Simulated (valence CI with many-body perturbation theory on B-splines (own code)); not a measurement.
E1 line list for Fm LXX

Computed by configuration interaction combined with many-body perturbation theory (CI+MBPT): three valence electrons over a frozen Dirac-Fock core [Ar] 3d10, a basis of 11 s, 11 p, 9 d, 7 f, 5 g, 2 h, 1 i functions for each j, with the one-electron correlation potential Σ1 (screened to all orders), the two-electron term Σ2, the three-electron term Σ3, Breit, model QED; selected single and double excitations, second order for the rest (own B-spline code, finite nucleus).

The last digits are not significant, and no measured levels were compared; by estimate large intervals hold to a few tenths of a per cent, small ones and those within an open d or f shell to about a per cent.

Lines 1 to 50 of 281 in falling wavelength, among levels below 1736.1 eV, chosen from the strongest by gf and those to the six lowest levels. Wavelengths and rates use the calculated energies. Electric multipoles are in the length gauge, E1 and E2 with the static RPA response of the core. Weak lines are less certain than strong ones. Lines between different terms over intervals too small for the method are left out, as are lines whose strength nearly cancels. The highest levels of a list are the least certain.

Levels are named by their leading jj configuration (3d3/2^4 stands for four electrons in 3d with j = 3/2), which in mixed levels can hold well under half, so a name can repeat and another be missing. Letters in brackets count levels of one name in rising energy.

| λ vac (Å) | Upper | Lower | A (s⁻¹) | log gf | Branch % |
| --- | --- | --- | --- | --- | --- |
| 84.43 | (4p1/2 4p3/2 4d3/2) J=7/2 | (4s 4p3/2 4d3/2) J=5/2 [b] | 1.85e+10 | -0.80 | 0.3 |
| 82.32 | (4s 4p1/2 4d3/2) J=5/2 | (4s^2 4d3/2) J=3/2 | 3.21e+10 | -0.71 | 31.4 |
| 82.27 | (4s 4p1/2 4p3/2) J=3/2 [a] | (4s^2 4p3/2) J=3/2 | 6.62e+09 | -1.57 | 6.9 |
| 79.54 | (4p1/2 4p3/2 4d5/2) J=9/2 | (4s 4p3/2 4d5/2) J=7/2 [b] | 1.70e+10 | -0.79 | 0.4 |
| 77.70 | (4p1/2 4p3/2 4d5/2) J=7/2 [b] | (4s 4p3/2 4d5/2) J=5/2 [b] | 3.29e+10 | -0.62 | 0.5 |
| 77.27 | (4p1/2 4p3/2^2) J=5/2 | (4s 4p3/2^2) J=3/2 | 2.83e+10 | -0.82 | 0.3 |
| 77.01 | (4p1/2^2 4d3/2) J=3/2 | (4s 4p1/2 4d3/2) J=3/2 [b] | 3.10e+10 | -0.96 | 9.6 |
| 76.45 | (4s 4p1/2 4f5/2) J=7/2 | (4s^2 4f5/2) J=5/2 | 4.92e+10 | -0.46 | 5.6 |
| 75.97 | (4s 4p1/2 4d5/2) J=7/2 | (4s^2 4d5/2) J=5/2 | 4.53e+10 | -0.50 | 4.3 |
| 75.42 | (4s 4p1/2 4p3/2) J=5/2 | (4s^2 4p3/2) J=3/2 | 3.95e+10 | -0.69 | 99.7 |
| 75.21 | (4s 4p1/2 4f7/2) J=9/2 | (4s^2 4f7/2) J=7/2 | 6.00e+10 | -0.29 | 13.1 |
| 75.13 | (4p1/2^2 4d3/2) J=3/2 | (4s 4p1/2 4d3/2) J=1/2 | 2.86e+10 | -1.01 | 8.9 |
| 73.93 | (4p1/2 4p3/2 4d3/2) J=5/2 [b] | (4s 4p3/2 4d3/2) J=5/2 [b] | 2.01e+10 | -1.00 | 0.1 |
| 73.86 | (4p1/2 4p3/2 4d3/2) J=5/2 [a] | (4s 4p3/2 4d3/2) J=5/2 [a] | 3.06e+10 | -0.82 | 0.6 |
| 73.77 | (4p1/2 4p3/2 4d5/2) J=9/2 | (4s 4p3/2 4d5/2) J=7/2 [a] | 2.07e+10 | -0.77 | 0.5 |
| 73.55 | (4s 4p1/2 4f7/2) J=7/2 [b] | (4s^2 4f7/2) J=7/2 | 4.69e+10 | -0.52 | 8.7 |
| 73.45 | (4p1/2 4p3/2 4d3/2) J=5/2 [a] | (4s 4p3/2 4d3/2) J=3/2 [a] | 1.97e+10 | -1.02 | 0.4 |
| 73.26 | (4s 4p1/2 4f5/2) J=5/2 [b] | (4s^2 4f5/2) J=5/2 | 4.61e+10 | -0.65 | 5.0 |
| 72.95 | (4s 4p1/2 4f5/2) J=3/2 | (4s^2 4f5/2) J=5/2 | 5.62e+10 | -0.75 | 5.0 |
| 72.87 | (4p1/2 4p3/2 4d5/2) J=3/2 [b] | (4s 4p3/2 4d5/2) J=3/2 [b] | 3.62e+10 | -0.94 | 0.5 |
| 72.71 | (4p1/2 4p3/2 4d5/2) J=1/2 | (4s 4p3/2 4d5/2) J=3/2 [b] | 5.88e+10 | -1.03 | 1.0 |
| 72.68 | (4s 4p1/2 4d3/2) J=1/2 | (4s^2 4d3/2) J=3/2 | 5.75e+10 | -1.04 | 0.5 |
| 72.53 | (4s 4p1/2 4f7/2) J=5/2 | (4s^2 4f7/2) J=7/2 | 5.65e+10 | -0.57 | 8.1 |
| 72.10 | (4p1/2^2 4p3/2) J=3/2 | (4s 4p1/2 4p3/2) J=3/2 [b] | 4.25e+10 | -0.88 | 1.0 |
| 72.01 | (4s 4p1/2 4d5/2) J=5/2 [b] | (4s^2 4d5/2) J=5/2 | 4.49e+10 | -0.68 | 3.8 |
| 71.90 | (4p1/2 4p3/2 4d3/2) J=7/2 | (4s 4p3/2 4d3/2) J=7/2 | 3.81e+10 | -0.63 | 0.5 |
| 71.90 | (4p1/2 4p3/2 4d3/2) J=3/2 [a] | (4s 4p3/2 4d3/2) J=3/2 [a] | 3.45e+10 | -0.97 | 0.5 |
| 71.64 | (4s 4p1/2^2) J=1/2 | (4s^2 4p1/2) J=1/2 | 9.22e+10 | -0.85 | 100.0 |
| 71.60 | (4p1/2 4p3/2 4d5/2) J=5/2 [a] | (4s 4p3/2 4d5/2) J=3/2 [a] | 4.21e+10 | -0.71 | 0.6 |
| 71.23 | (4p1/2^2 4d5/2) J=5/2 | (4s 4p1/2 4d5/2) J=3/2 | 4.71e+10 | -0.67 | 3.9 |
| 71.04 | (4s 4p1/2 4d5/2) J=3/2 | (4s^2 4d5/2) J=5/2 | 5.92e+10 | -0.75 | 3.2 |
| 71.00 | (4s 4p1/2 4d3/2) J=3/2 [b] | (4s^2 4d3/2) J=3/2 | 4.00e+10 | -0.92 | 0.3 |
| 70.39 | (4p1/2 4p3/2 4d5/2) J=3/2 [b] | (4s 4p3/2 4d5/2) J=1/2 | 4.48e+10 | -0.88 | 0.6 |
| 70.28 | (4p1/2^2 4d5/2) J=5/2 | (4s 4p1/2 4d5/2) J=5/2 [b] | 5.81e+10 | -0.59 | 4.8 |
| 70.19 | (4p1/2 4p3/2 4d5/2) J=5/2 [b] | (4s 4p3/2 4d5/2) J=7/2 [b] | 3.23e+10 | -0.84 | 0.4 |
| 70.08 | (4p1/2^2 4f5/2) J=5/2 | (4s 4p1/2 4f5/2) J=3/2 | 5.92e+10 | -0.58 | 4.8 |
| 70.02 | (4p1/2 4p3/2 4d5/2) J=7/2 [b] | (4s 4p3/2 4d5/2) J=7/2 [b] | 1.55e+10 | -1.04 | 0.2 |
| 69.81 | (4p1/2 4p3/2^2) J=1/2 | (4s 4p3/2^2) J=1/2 | 9.18e+10 | -0.87 | 0.9 |
| 69.79 | (4p1/2^2 4f5/2) J=5/2 | (4s 4p1/2 4f5/2) J=5/2 [b] | 7.09e+10 | -0.51 | 5.7 |
| 69.55 | (4p1/2^2 4f7/2) J=7/2 | (4s 4p1/2 4f7/2) J=5/2 | 8.11e+10 | -0.33 | 11.8 |
| 69.49 | (4p1/2 4p3/2 4d3/2) J=7/2 | (4s 4p3/2 4d3/2) J=5/2 [a] | 1.41e+10 | -1.09 | 0.2 |
| 68.64 | (4p1/2^2 4f7/2) J=7/2 | (4s 4p1/2 4f7/2) J=7/2 [b] | 8.14e+10 | -0.34 | 11.8 |
| 68.59 | (4p1/2 4p3/2 4d5/2) J=3/2 [a] | (4s 4p3/2 4d5/2) J=5/2 [a] | 8.37e+10 | -0.63 | 1.2 |
| 68.17 | (4s 4p1/2 4p3/2) J=3/2 [b] | (4s^2 4p3/2) J=3/2 | 6.08e+10 | -0.77 | 1.1 |
| 67.78 | (4p1/2 4p3/2 4d5/2) J=5/2 [a] | (4s 4p3/2 4d5/2) J=5/2 [a] | 4.93e+10 | -0.69 | 0.7 |
| 67.25 | (4p1/2^2 4f7/2) J=7/2 | (4s 4p1/2 4f7/2) J=9/2 | 1.17e+11 | -0.20 | 17.0 |
| 67.16 | (4s 4p1/2 4p3/2) J=1/2 | (4s^2 4p3/2) J=3/2 | 6.87e+10 | -1.03 | 0.7 |
| 67.13 | (4p1/2^2 4f5/2) J=5/2 | (4s 4p1/2 4f5/2) J=7/2 | 1.23e+11 | -0.30 | 10.0 |
| 67.02 | (4p1/2^2 4d3/2) J=3/2 | (4s 4p1/2 4d3/2) J=5/2 | 1.33e+11 | -0.45 | 41.3 |
| 66.88 | (4p1/2^2 4d5/2) J=5/2 | (4s 4p1/2 4d5/2) J=7/2 | 1.20e+11 | -0.32 | 9.9 |

Problem. How does gf follow from A for the line at 75.42 Å?

Solution. gf = 1.4992 × (2J+1)_upper × A / σ², with σ = 1325957 cm⁻¹ and 2J+1 = 6: gf = 0.202.

Cost: the calculation behind this needed 2 min (wall time) on one thread of Arm Neoverse V1. The host was shared with other jobs.
